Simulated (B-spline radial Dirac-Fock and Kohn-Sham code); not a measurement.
## X-ray form factors of plutonium in several charge states

Method: Dirac-Fock orbitals of the configuration average with a finite nucleus. Computed with a radial atomic solver.

Configurations: Pu¹¹⁺ [Xe] 4f14 5d10 5f1 6s2 6p2; Pu¹²⁺ [Xe] 4f14 5d10 6s2 6p2; Pu¹⁴⁺ [Xe] 4f14 5d10 6s2; Pu¹⁶⁺ [Xe] 4f14 5d10; Pu¹⁷⁺ [Xe] 4f14 5d9; Pu¹⁸⁺ [Xe] 4f14 5d8. The first column is f₀ of Pu¹¹⁺, the others are differences from it.

| s (Å⁻¹) | Pu¹¹⁺ | Δ Pu¹²⁺ | Δ Pu¹⁴⁺ | Δ Pu¹⁶⁺ | Δ Pu¹⁷⁺ | Δ Pu¹⁸⁺ |
| --- | --- | --- | --- | --- | --- | --- |
| 0 | 83.000 | -1.000 | -3.000 | -5.000 | -6.000 | -7.000 |
| 0.1 | 81.153 | -0.884 | -2.561 | -4.312 | -5.246 | -6.184 |
| 0.2 | 76.252 | -0.606 | -1.541 | -2.680 | -3.440 | -4.208 |
| 0.3 | 69.756 | -0.311 | -0.546 | -1.012 | -1.537 | -2.077 |
| 0.4 | 63.040 | -0.097 | +0.032 | +0.037 | -0.254 | -0.562 |
| 0.5 | 56.883 | +0.019 | +0.186 | +0.376 | +0.273 | +0.155 |
| 0.7 | 46.893 | +0.064 | +0.022 | +0.069 | +0.141 | +0.209 |
| 0.9 | 39.455 | +0.020 | -0.043 | -0.134 | -0.074 | -0.012 |
| 1.1 | 33.741 | -0.019 | -0.013 | -0.057 | -0.054 | -0.047 |
| 1.4 | 27.096 | -0.023 | -0.002 | +0.035 | +0.007 | -0.023 |
